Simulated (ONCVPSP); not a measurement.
## Cutoff test, Th (Z = 90), ONCV

```json
{"Element": "thorium (Th)", "Generator": "ONCVPSP 4.0.1", "Type": "optimised norm-conserving Vanderbilt (ONCV)", "Functional": "PBE", "Relativity": "non-relativistic", "Frozen core": "[Xe] 4f14 5d10 6s2", "Valence charge": "10", "Reference configuration": "6p6 6d3 7s1", "Partial waves": "7s: rc 4.00 bohr, ncon 4, nbas 9, qcut 1.5 1/bohr, 2 projectors, debl 2.2 Ha; 6p: rc 2.65 bohr, ncon 4, nbas 8, qcut 4.5 1/bohr, 2 projectors, debl 1.3 Ha; 6d: rc 3.35 bohr, ncon 4, nbas 9, qcut 4.1 1/bohr, 2 projectors, debl 0.5 Ha; f scattering state at 0.28 Ha: rc 3.20 bohr, ncon 5, nbas 10, qcut 3.5 1/bohr, 2 projectors, debl 3.7 Ha", "Local potential": "polynomial inside 2.20 bohr (lpopt 5, dvloc0 2 Ha)", "Core correction": "Teter function, fcfact 3.75, rcfact 1.3"}
```

In the f channel the program set the typed energies aside and used -0.314, 3.386 Ha.

Problem. For each optimised wave give the share of its norm inside rc, the residual kinetic energy above qcut (Ha) and the cutoffs (Ha) for errors of 10, 1, 0.1 and 0.01 mHa per electron.

Solution.

```json
{"wave": "7s", "norm inside rc": "0.327", "residual KE": "9.5e-04", "10 mHa": "0.6", "1 mHa": "1.1", "0.1 mHa": "5.3", "0.01 mHa": "13.4"}
{"wave": "s projector 2", "norm inside rc": "0.244", "residual KE": "5.1e-01", "10 mHa": "11.4", "1 mHa": "18.7", "0.1 mHa": "21.1", "0.01 mHa": "29.7"}
{"wave": "6p", "norm inside rc": "0.865", "residual KE": "2.1e-05", "10 mHa": "3.0", "1 mHa": "6.9", "0.1 mHa": "8.9", "0.01 mHa": "15.0"}
{"wave": "p projector 2", "norm inside rc": "0.083", "residual KE": "4.5e-05", "10 mHa": "2.9", "1 mHa": "7.0", "0.1 mHa": "9.4", "0.01 mHa": "18.0"}
{"wave": "6d", "norm inside rc": "0.679", "residual KE": "5.6e-08", "10 mHa": "3.4", "1 mHa": "4.8", "0.1 mHa": "5.9", "0.01 mHa": "6.7"}
{"wave": "d projector 2", "norm inside rc": "0.221", "residual KE": "2.4e-07", "10 mHa": "3.6", "1 mHa": "4.9", "0.1 mHa": "5.9", "0.01 mHa": "6.7"}
{"wave": "f projector 1", "norm inside rc": "0.985", "residual KE": "1.2e-01", "10 mHa": "33.5", "1 mHa": "40.9", "0.1 mHa": "44.4", "0.01 mHa": "53.8"}
{"wave": "f projector 2", "norm inside rc": "0.235", "residual KE": "2.9e-01", "10 mHa": "46.6", "1 mHa": "52.0", "0.1 mHa": "59.6", "0.01 mHa": "73.2"}
```

The occupied waves need 6.9 Ha and 8.9 Ha for 1 and 0.1 mHa. The cutoffs count occupied waves only; projector 2 of the f channel, the hardest unoccupied one, needs 52 Ha at the loose tolerance. Note: no bound ghost flagged but for a GHOST(-) flag that falls on a real empty level of the atom; GHOST(+) flagged for s at 6.2 eV, s at 70.4 eV. 4 of 4 tests not solved or not reliable.

Run time: the ONCVPSP run behind this needed 6.1 s of wall time on one thread (processor not recorded).
